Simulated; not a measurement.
Total energies of Ni(dadMe)(CCH)2 (C₈H₁₀N₂Ni) from the program at PBE0-D4/def2-TZVP, gas phase (1 Eh = 27.2114 eV = 2625.5 kJ/mol). The reference geometry is relaxed at PBE0-D4/def2-SVP.

Cartesian coordinates in Å:
```
Ni -0.431 -0.020 0.424
N 1.411 0.568 0.237
C 2.215 1.170 1.266
C 1.891 0.376 -0.939
C 0.980 -0.240 -1.892
N -0.192 -0.508 -1.440
C -1.181 -1.117 -2.288
H 1.703 2.071 1.631
H 3.229 1.413 0.912
H 2.255 0.488 2.127
H 2.918 0.652 -1.213
H 1.281 -0.453 -2.927
H -0.801 -1.297 -3.306
H -1.514 -2.056 -1.824
H -2.071 -0.471 -2.312
C -2.157 -0.582 0.531
C -3.315 -0.976 0.536
H -4.335 -1.316 0.565
C -0.586 0.449 2.174
C -0.621 0.782 3.351
H -0.678 1.066 4.386
```

```
                 state                     geometry  energy (Eh)
      charge 0 singlet                    reference  -1927.98500
      charge 1 doublet                    reference  -1927.70852
      charge 1 doublet  relaxed at PBE0-D4/def2-SVP  -1927.80550
     charge -1 doublet                    reference  -1928.04807
     charge -1 doublet  relaxed at PBE0-D4/def2-SVP  -1928.05379
      charge 0 triplet  relaxed at PBE0-D4/def2-SVP  -1927.94642
free Ni atom (triplet)                            –  -1508.03960
 free N atom (quartet)                            –    -54.54382
 free C atom (triplet)                            –    -37.80537
 free H atom (doublet)                            –     -0.50104
```

Question: Work out the vertical ionisation energy to the doublet.

Answer: E(charge 1 doublet) − E(charge 0 singlet) = -1927.70852 − (-1927.98500) = 0.27648 Eh = 7.52 eV. For comparison, −ε of the highest occupied level is 6.09 eV at this level, 1.43 eV less.

Question: Work out the vertical electron affinity, to the doublet.

Answer: E(charge 0 singlet) − E(charge -1 doublet) = -1927.98500 − (-1928.04807) = 0.06307 Eh = 1.72 eV. The basis lacks diffuse functions, which makes affinities too small.

Question: Give the fundamental gap IE − EA, the Mulliken electronegativity (IE + EA)/2 and the hardness (IE − EA)/2.

Answer: From the values in Eh: IE − EA = 0.27648 − 0.06307 = 0.21341 Eh = 5.81 eV; (IE + EA)/2 = 4.62 eV; (IE − EA)/2 = 2.90 eV. The HOMO–LUMO gap of the same run is 2.89 eV, 2.92 eV smaller than the fundamental gap.

Question: How much does the charge 1 doublet relax, and what is the adiabatic ionisation energy?

Answer: Relaxation: -1927.70852 − (-1927.80550) = 0.09698 Eh = 2.64 eV. Adiabatic ionisation energy: 0.17950 Eh = 4.88 eV, without zero-point energy. Bonds change on the way (1 lost, 2 formed), so the relaxed form is another species. 

Question: How much does the charge -1 doublet relax, and what is the adiabatic electron affinity?

Answer: Relaxation: -1928.04807 − (-1928.05379) = 0.00572 Eh = 0.16 eV. Adiabatic electron affinity: 0.06879 Eh = 1.87 eV, without zero-point energy. 

Question: Which of the charge 0 states is lowest, and how far above it are the others?

Answer: The singlet. triplet: -1927.94642 − (-1927.98500) = 0.03858 Eh = 101.3 kJ/mol.

Question: What is the binding energy per atom against free atoms?

Answer: Atoms: 1 × (-1508.03960) + 2 × (-54.54382) + 8 × (-37.80537) + 10 × (-0.50104) = -1924.58060 Eh. Binding: -1924.58060 − (-1927.98500) = 3.40440 Eh = 92.64 eV, or 4.41 eV for each of 21 atoms (no zero-point energy, no counterpoise term).

The restricted singlet is unstable towards broken spin symmetry in Hartree–Fock (as tested in another run); at PBE0-D4/def2-TZVP this wasn't settled.

Time and hardware: 6 timed runs behind this (PBE0-D4/def2-TZVP single point; inputs of 21 atoms) took 11 s to 3.8 min of wall time each (median 76 s), on 4 threads of AMD EPYC 9R45. Launch command: `dft run in.yaml --threads 4 --pin off --events-out ev --progress --plain --max-ram 9574MiB`. The hosts were shared, so the times are rough. The program was a development build.
